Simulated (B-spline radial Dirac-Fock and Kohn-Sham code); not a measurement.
Sg³⁺: photoemission with 6130 eV photons

System: Sg³⁺, configuration [Rn] 5f14 6d3 (predicted ground configuration).

Model: a relativistic central-field model (Hartree-Slater potential of the initial state, Latter tail, multipole expansion of the photon field, Dirac-Fock thresholds). Program: a radial atomic solver. The asymmetry parameter β is from the dipole term alone. Kinetic energies are from the vacuum level. Open shells are spread statistically over j, without multiplet splitting.

The last column is dσ/dΩ = σ/(4π) · [1 − (β/2) P₂(cos θ)] at θ = 90° from the beam of unpolarised light.

| subshell | electrons | binding (eV) | kinetic (eV) | σ (kb) | β | dσ/dΩ (kb/sr) |
| --- | --- | --- | --- | --- | --- | --- |
| 3d3/2 | 4 | 5671.6 | 458.4 | 89.1 | 0.43 | 7.86 |
| 3d5/2 | 6 | 5330.0 | 800.0 | 118 | 0.83 | 11.3 |
| 4s | 2 | 2481.1 | 3648.9 | 4.33 | 1.41 | 0.466 |
| 4p1/2 | 2 | 2255.5 | 3874.5 | 5.36 | 1.57 | 0.594 |
| 4p3/2 | 4 | 1724.7 | 4405.3 | 15.5 | 1.51 | 1.70 |
| 4d3/2 | 4 | 1375.2 | 4754.8 | 16.8 | 1.33 | 1.78 |
| 4d5/2 | 6 | 1284.6 | 4845.4 | 22.2 | 1.38 | 2.38 |
| 4f5/2 | 6 | 823.6 | 5306.4 | 8.51 | 1.06 | 0.857 |
| 4f7/2 | 8 | 798.3 | 5331.7 | 10.3 | 1.03 | 1.03 |
| 5s | 2 | 637.9 | 5492.1 | 1.42 | 1.49 | 0.156 |
| 5p1/2 | 2 | 540.0 | 5590.0 | 1.68 | 1.68 | 0.190 |
| 5p3/2 | 4 | 397.9 | 5732.1 | 4.28 | 1.60 | 0.476 |
| 5d3/2 | 4 | 253.9 | 5876.1 | 3.82 | 1.42 | 0.412 |
| 5d5/2 | 6 | 232.9 | 5897.1 | 4.95 | 1.42 | 0.534 |
| 5f5/2 | 6 | 66.38 | 6063.6 | 1.32 | 1.07 | 0.134 |
| 5f7/2 | 8 | 62.77 | 6067.2 | 1.57 | 1.02 | 0.157 |
| 6s | 2 | 130.1 | 5999.9 | 0.326 | 1.51 | 0.0357 |
| 6p1/2 | 2 | 96.11 | 6033.9 | 0.341 | 1.71 | 0.0388 |
| 6p3/2 | 4 | 69.46 | 6060.5 | 0.731 | 1.61 | 0.0816 |
| 6d3/2 | 1.2 | 34.10 | 6095.9 | 0.119 | 1.42 | 0.0128 |
| 6d5/2 | 1.8 | 32.63 | 6097.4 | 0.148 | 1.41 | 0.0160 |

Branching ratios of the spin-orbit partners (statistical value in brackets): 3d 1.33 (1.50), 4p 2.89 (2.00), 4d 1.32 (1.50), 4f 1.21 (1.33), 5p 2.54 (2.00), 5d 1.30 (1.50), 5f 1.18 (1.33), 6p 2.14 (2.00), 6d 1.25 (1.50).

Values without a named source are computed, but for edge energies of neutral atoms, which are taken from tables.
